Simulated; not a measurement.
K3+, configuration [Ne] 3s2 3p4. Calculated with a radial shooting solver on a logarithmic mesh with Libxc functionals: Dirac Kohn-Sham, Wu-Cohen GGA, spin-unpolarised, spherical densities, point nucleus; open shells fill j = l - 1/2 first.

Unscreened Slater integrals over Kohn-Sham orbitals (eV). Large and small components are both included.

F0(3p3/2,3p3/2): 18.961
F2(3p3/2,3p3/2): 9.6160
F0(3p3/2,3p1/2): 19.006
G2(3p3/2,3p1/2): 9.6349
F0(3p3/2,3s1/2): 19.635
G1(3p3/2,3s1/2): 13.113
F0(3p3/2,2p3/2): 25.684
F2(3p3/2,2p3/2): 4.8857
G0(3p3/2,2p3/2): 1.9622
G2(3p3/2,2p3/2): 2.0045
F0(3p1/2,3p1/2): 19.051
F0(3p1/2,3s1/2): 19.685
G1(3p1/2,3s1/2): 13.150
F0(3p1/2,2p3/2): 25.794
G2(3p1/2,2p3/2): 2.0056
F0(3s1/2,3s1/2): 20.394
F0(3s1/2,2p3/2): 27.039
G1(3s1/2,2p3/2): 2.1905
F0(2p3/2,2p3/2): 71.044
F2(2p3/2,2p3/2): 33.139

The run behind this took 0.09 s of wall time on one thread (processor not recorded).
